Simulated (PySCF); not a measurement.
# Quadrupole couplings in Ag(PMe3)Cl (C[P](C)(C)->[Ag][Cl], C3H9AgClP)

Bonds: Ag1-P2 2.342 Å, Ag1-Cl15 2.296 Å, P2-C3 1.828 Å, P2-C4 1.828 Å, P2-C5 1.828 Å. C3 carries H6, H7, H8; C4 carries H9, H10, H11; C5 carries H12, H13, H14.

Calculated values (PySCF integrals, density fitting): field gradients with picture change, PBE0/pcSseg-1 (x2c-TZVPall-2c with s functions decontracted on Ag, pcSseg-1 with s functions decontracted on Cl, pcSseg-1 with s functions decontracted on P), spin–orbit X2C-1e with SNSO screening, isolated molecule, Gaussian nuclear model, structure from PBE0-D3(BJ)/def2-SVP.

Quadrupole moments (barn): 35Cl -0.08165.

**Question.** Give Vzz, the asymmetry η and eQq/h.

**Answer.** 
| nucleus | atoms | Vzz (au) | η | eQq/h (MHz) |
| --- | --- | --- | --- | --- |
| 35Cl | Cl15 | 1.464 | 0.00 | -28.1 |

**Question.** Where would the pure NQR of 35Cl at Cl15 lie?

**Answer.** I = 3/2: ν = ½|eQq/h|(1 + η²/3)^½ = 14 MHz, an estimate for the free molecule; solids mostly lie some per cent lower.

**Question.** What do the heavy atoms' gradients become without picture change?

**Answer.** 
| atoms | with picture change | without |
| --- | --- | --- |
| Ag1 | -2.615 | -3.089 |

Vzz in au. Without picture change the untransformed operator acts on decoupled orbitals, whose amplitude near the nucleus is too large.

The PySCF run behind this (15 atoms in its input) took 5.5 min of wall time on one thread of Arm Neoverse V2, with a peak memory of 1.7 GiB. The host was shared with other jobs, which can slow a run.
